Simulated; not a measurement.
Relaxation of Ge2H8Si (intended: SMILES [GeH3][SiH2][GeH3]; torsions set: H4-Ge1-Si2-Ge3 = -120 deg, Ge1-Si2-Ge3-H9 = -60 deg). Method: PBE-D3(BJ)/def2-TZVP, restricted as run.

Input:
```yaml
crystal:
  periodic: [false, false, false]
  atoms:
    - { symbol: Ge, position_ang: [1.5465, 0.8936, 0.7] }
    - { symbol: Si, position_ang: [-0.0812, -0.7476, 0.6331] }
    - { symbol: Ge, position_ang: [-1.4849, -0.3515, -1.1614] }
    - { symbol: H, position_ang: [2.9455, 0.2394, 0.5691] }
    - { symbol: H, position_ang: [1.3224, 1.8844, -0.4707] }
    - { symbol: H, position_ang: [1.4506, 1.6547, 2.0468] }
    - { symbol: H, position_ang: [-0.859, -0.7188, 1.8805] }
    - { symbol: H, position_ang: [0.555, -2.064, 0.4774] }
    - { symbol: H, position_ang: [-2.15, 1.0384, -0.9936] }
    - { symbol: H, position_ang: [-2.5806, -1.4469, -1.2054] }
    - { symbol: H, position_ang: [-0.6642, -0.3816, -2.4759] }
basis:
  gaussian: { orbitals: def2-TZVP }
hamiltonian:
  xc: pbe
  dispersion: d3bj
magnetization:
  spin_polarized: false
relax:
  f_tol: 0.004
  max_steps: 150
  escape_saddle: false
```

Output:

```
[...]
integrals: 0.12 GiB planned
1320 factors; their error is unknown
mean field: 0.73 GiB planned
mean field evaluation 1: about -121020.7804 eV, gradient 3.6e1 eV
mean field evaluation 2: about -121021.4222 eV, gradient 4.1e1 eV
mean field evaluation 4: about -121022.7301 eV, gradient 8.3e-1 eV
mean field evaluation 8: about -121022.7018 eV, gradient 6.9e-2 eV
mean field -121022.70183688 eV, -4447.5022603717 hartree, gradient 6.0e-5 eV, S^2 0.000000; 0 other end points of the search recorded, 0 dependent functions left out
the calculation of the forces begins
reference -121022.70188635 eV, -4447.5022621897 hartree; 43, 43 occupied and 138, 138 virtual orbitals, 1320 factors
relax step   1: F+E_penalty+E_count = -121022.94713326 eV  Δ(F+E_penalty+E_count) = +0.000e0 eV  max|allowed force component| = 5.319e-1 eV/Å  Δτ_max = 0.0000 Å  (24 SCF iters, accepted)
these checks for a lower state are left out or cut short: starts, cluster_reference, orbital_swaps, neighbouring_geometries, increment
integrals: 0.12 GiB planned
1320 factors; their error is unknown
mean field: 0.72 GiB planned
mean field evaluation 16: about -121022.8119 eV, gradient 5.6e0 eV
mean field -121022.80466259 eV, -4447.5060391471 hartree, gradient 8.5e-5 eV, S^2 0.000000; 0 other end points of the search recorded, 0 dependent functions left out
the calculation of the forces begins
reference -121022.80471317 eV, -4447.5060410055 hartree; 43, 43 occupied and 138, 138 virtual orbitals, 1320 factors
relax step   2: F+E_penalty+E_count = -121023.04074225 eV  Δ(F+E_penalty+E_count) = -9.361e-2 eV  max|allowed force component| = 2.051e-1 eV/Å  Δτ_max = 0.1516 Å  (24 SCF iters, accepted)
these checks for a lower state are left out or cut short: starts, cluster_reference, orbital_swaps, neighbouring_geometries, increment
integrals: 0.12 GiB planned
1320 factors; their error is unknown
mean field: 0.72 GiB planned
mean field -121022.81376557 eV, -4447.5063736753 hartree, gradient 7.7e-5 eV, S^2 0.000000; 0 other end points of the search recorded, 0 dependent functions left out
the calculation of the forces begins
reference -121022.81381596 eV, -4447.5063755270 hartree; 43, 43 occupied and 138, 138 virtual orbitals, 1320 factors
relax step   3: F+E_penalty+E_count = -121023.05075342 eV  Δ(F+E_penalty+E_count) = -1.001e-2 eV  max|allowed force component| = 5.666e-2 eV/Å  Δτ_max = 0.0365 Å  (24 SCF iters, accepted)
these checks for a lower state are left out or cut short: starts, cluster_reference, orbital_swaps, neighbouring_geometries, increment
integrals: 0.12 GiB planned
1320 factors; their error is unknown
mean field: 0.72 GiB planned
mean field -121022.81439725 eV, -4447.5063968889 hartree, gradient 7.6e-5 eV, S^2 0.000000; 0 other end points of the search recorded, 0 dependent functions left out
the calculation of the forces begins
reference -121022.81444759 eV, -4447.5063987388 hartree; 43, 43 occupied and 138, 138 virtual orbitals, 1320 factors
relax step   4: F+E_penalty+E_count = -121023.05140100 eV  Δ(F+E_penalty+E_count) = -6.476e-4 eV  max|allowed force component| = 9.693e-3 eV/Å  Δτ_max = 0.0067 Å  (25 SCF iters, accepted)
these checks for a lower state are left out or cut short: starts, cluster_reference, orbital_swaps, neighbouring_geometries, increment
integrals: 0.12 GiB planned
1320 factors; their error is unknown
mean field: 0.72 GiB planned
mean field evaluation 32: about -121022.8145 eV, gradient 3.0e-1 eV
mean field -121022.81466830 eV, -4447.5064068498 hartree, gradient 2.0e-5 eV, S^2 0.000000; 0 other end points of the search recorded, 0 dependent functions left out
the calculation of the forces begins
reference -121022.81471867 eV, -4447.5064087009 hartree; 43, 43 occupied and 138, 138 virtual orbitals, 1320 factors
relax step   5: F+E_penalty+E_count = -121023.05145896 eV  Δ(F+E_penalty+E_count) = -5.796e-5 eV  max|allowed force component| = 6.964e-3 eV/Å  Δτ_max = 0.0104 Å  (21 SCF iters, accepted)
these checks for a lower state are left out or cut short: starts, cluster_reference, orbital_swaps, neighbouring_geometries, increment
integrals: 0.12 GiB planned
1320 factors; their error is unknown
mean field: 0.71 GiB planned
mean field -121022.81474683 eV, -4447.5064097358 hartree, gradient 6.1e-5 eV, S^2 0.000000; 0 other end points of the search recorded, 0 dependent functions left out
the calculation of the forces begins
reference -121022.81479721 eV, -4447.5064115871 hartree; 43, 43 occupied and 138, 138 virtual orbitals, 1320 factors
relax step   6: F+E_penalty+E_count = -121023.05147248 eV  Δ(F+E_penalty+E_count) = -1.352e-5 eV  max|allowed force component| = 7.578e-4 eV/Å  Δτ_max = 0.0027 Å  (19 SCF iters, accepted)
integrals: 0.12 GiB planned
1320 factors; their error is unknown
mean field: 0.71 GiB planned
mean field -121022.81474683 eV, -4447.5064097358 hartree, gradient 6.1e-5 eV, S^2 0.000000; 1 other end points of the search recorded, 0 dependent functions left out
the calculation of the forces begins
reference -121022.81479721 eV, -4447.5064115871 hartree; 43, 43 occupied and 138, 138 virtual orbitals, 1320 factors
Total energy: -121023.05152286 eV, -4447.5151110943 hartree
Atom 0 at     1.609453     0.925042     0.735343 Å, force     0.000110    -0.000278     0.000335 eV/Å
Atom 1 at    -0.086466    -0.767862     0.647539 Å, force     0.000204     0.000758    -0.000527 eV/Å
Atom 2 at    -1.552400    -0.382186    -1.197300 Å, force     0.000081    -0.000135     0.000220 eV/Å
Atom 3 at     3.020989     0.304123     0.604512 Å, force    -0.000084    -0.000022     0.000069 eV/Å
Atom 4 at     1.424676     1.937433    -0.421766 Å, force     0.000275     0.000253    -0.000042 eV/Å
Atom 5 at     1.543527     1.707956     2.068682 Å, force     0.000012    -0.000022    -0.000063 eV/Å
Atom 6 at    -0.872832    -0.761393     1.922238 Å, force    -0.000091    -0.000307    -0.000120 eV/Å
Atom 7 at     0.551898    -2.115452     0.506967 Å, force    -0.000343    -0.000104     0.000108 eV/Å
Atom 8 at    -2.222838     1.006387    -1.059093 Å, force    -0.000221    -0.000112    -0.000197 eV/Å
Atom 9 at    -2.664575    -1.455704    -1.285248 Å, force     0.000321    -0.000112     0.000326 eV/Å
Atom 10 at    -0.751332    -0.398245    -2.521972 Å, force    -0.000264     0.000081    -0.000110 eV/Å
Dipole moment:    -0.001704    -0.024425     0.021643 e Å
```

Vibrations at the relaxed geometry, end of the output:

```
Atom 3 at     3.020989     0.304123     0.604512 Å, force    -0.000083    -0.000022     0.000069 eV/Å
Atom 4 at     1.424676     1.937433    -0.421766 Å, force     0.000277     0.000254    -0.000041 eV/Å
Atom 5 at     1.543527     1.707956     2.068681 Å, force     0.000013    -0.000022    -0.000063 eV/Å
Atom 6 at    -0.872832    -0.761393     1.922238 Å, force    -0.000091    -0.000307    -0.000120 eV/Å
Atom 7 at     0.551898    -2.115452     0.506967 Å, force    -0.000344    -0.000103     0.000108 eV/Å
Atom 8 at    -2.222838     1.006387    -1.059093 Å, force    -0.000222    -0.000114    -0.000198 eV/Å
Atom 9 at    -2.664575    -1.455704    -1.285248 Å, force     0.000320    -0.000112     0.000326 eV/Å
Atom 10 at    -0.751332    -0.398245    -2.521972 Å, force    -0.000266     0.000082    -0.000112 eV/Å
Dipole moment:    -0.001704    -0.024425     0.021643 e Å
Vibrations: -79.85 68.43 85.45 297.90 306.00 375.40 392.88 412.65 485.99 514.87 652.45 664.44 768.07 778.24 849.05 849.47 851.85 854.88 891.53 2068.36 2072.08 2082.48 2085.14 2085.43 2087.55 2145.80 2159.67 cm⁻¹, zero-point energy 1.666724 eV
```

Outcome: the intended bonds are there; first-order saddle, 80i cm⁻¹. The symmetry of the start probably held the run here. Following the imaginary mode down leads 0.030 eV lower, to a minimum (same bonds; C2v). Bonds are judged by distance (1.2 times the sum of covalent radii, 1.32 for bridging hydrogen, 1.5 where pieces are held stiffly; atoms across a flat four-ring of two O, N, S or halogen bridges, and doubly bridged s-block atoms, are not joined).
